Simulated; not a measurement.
Question: Coherent X-ray form factor from a spherical all-electron density. Calculated with a radial shooting solver on a logarithmic mesh with Libxc functionals: non-relativistic Kohn-Sham, r2SCAN, spin-polarised, spherical densities, point nucleus; meta-GGA in the generalised Kohn-Sham scheme.

| sin(theta)/lambda (1/angstrom) | f0 (electrons) |
|---|---|
| 0.05 | 103.309 |
| 0.1 | 99.319 |
| 0.15 | 94.562 |
| 0.2 | 89.632 |
| 0.25 | 84.686 |
| 0.3 | 79.856 |
| 0.4 | 70.989 |
| 0.5 | 63.438 |
| 0.6 | 57.076 |
| 0.8 | 47.119 |
| 1 | 40.022 |
| 1.25 | 33.774 |
| 1.5 | 28.899 |
| 2 | 20.870 |

The species is in the configuration that NIST lists as its ground one. Which atom or ion scatters so?

Answer: Neutral dubnium, [Rn] 5f14 6d3 7s2. Extrapolating in s^2 from the first two rows gives f0(0) = 104.6, near the electron count 105; among species with that count, the fall with angle is slower the higher Z, and the table is that of Z = 105; from so few rows the species is fixed only to a neighbour or two.

The calculation behind this took 0.46 s (wall time) on one thread (processor not recorded).
